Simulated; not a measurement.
Reactions of Cl2GeH4OSi, SMILES `Cl[SiH](Cl)[O][GeH3]`.

Gas-phase electronic energies from the program, PBE0-D4/def2-TZVP geometries. CCSD(T)/CBS adds triple-zeta CCSD(T) − MP2 to the extrapolated MP2 energy (def2 sets, frozen cores). This one scheme is used for every species, atoms too. DFT in def2-TZVPP. Open shells (•) are unrestricted, without spin–orbit coupling. Spin–orbit coupling would lower the free atoms: a little for Cl, O, Si; clearly for Ge. For Ge outer-core shells are correlated without core-valence functions, so the limit isn't a true one: a few kJ/mol of doubt a bond, and 10 to 20 or more in all where bonds break to atoms. Scalar relativity is left out up to krypton. Each species was taken in one conformer, which may not be the lowest.

```csv
reaction,CCSD(T)/CBS(def2) (kJ/mol)
`Cl[SiH](Cl)[O][GeH3]` + `O[SiH2]O` → `O[SiH2]O[SiH](Cl)Cl` + `[OH][GeH3]`,?
`Cl[SiH](Cl)[O][GeH3]` → `O[SiH](Cl)Cl` + `[GeH2]`,212
`Cl[SiH](Cl)[O][GeH3]` → `Cl[Si]Cl` + `[OH][GeH3]`,282
`Cl[SiH](Cl)[O][GeH3]` → `[O][GeH3]`• + `Cl[SiH]Cl`•,587
`Cl[SiH](Cl)[O][GeH3]` + CH₃OH → `CO[SiH](Cl)Cl` + `[OH][GeH3]`,?
`Cl[SiH](Cl)[O][GeH3]` + HCl → `[Cl][GeH3]` + `O[SiH](Cl)Cl`,-25
`Cl[SiH](Cl)[O][GeH3]` + `O[SiH](O)O` → `O[SiH](O)[O][GeH3]` + `O[SiH](Cl)Cl`,7
`Cl[SiH](Cl)[O][GeH3]` + `N[SiH](O)O` → `O[SiH](O)N[SiH](Cl)Cl` + `[OH][GeH3]`,?
`Cl[SiH](Cl)[O][GeH3]` → 2 Cl• + Ge• + 4 H• + O• + Si•,2916
`Cl[SiH](Cl)[O][GeH3]` → `Cl[SiH2][O][GeH2][Cl]`,28
```

**Question.** Fill in the missing values. (An estimate is asked.)

**Answer.** The calculation gave: `Cl[SiH](Cl)[O][GeH3]` + `O[SiH2]O` → `O[SiH2]O[SiH](Cl)Cl` + `[OH][GeH3]`: +6.7 kJ/mol; `Cl[SiH](Cl)[O][GeH3]` + CH₃OH → `CO[SiH](Cl)Cl` + `[OH][GeH3]`: +18.5 kJ/mol; `Cl[SiH](Cl)[O][GeH3]` + `N[SiH](O)O` → `O[SiH](O)N[SiH](Cl)Cl` + `[OH][GeH3]`: +57.7 kJ/mol.

Largest T1 diagnostic: 0.015, for `[O][GeH3]`•.

Wall-clock times of runs on species here (2 to 12 atoms): PBE0-D4/def2-TZVPP single point (18 runs), 0.2 to 8.5 s each on 2 to 4 threads, plus one NVIDIA H100 GPU for 2 of the runs; PBE0-D4/def2-TZVP vibrational analysis (13 runs), 1.5 s to 2.5 min each on 2 to 4 threads. They ran on various AMD EPYC, Arm Neoverse and Intel Xeon processors (where recorded). Some hosts and some GPUs were shared, so the times are rough. The program was a development build.
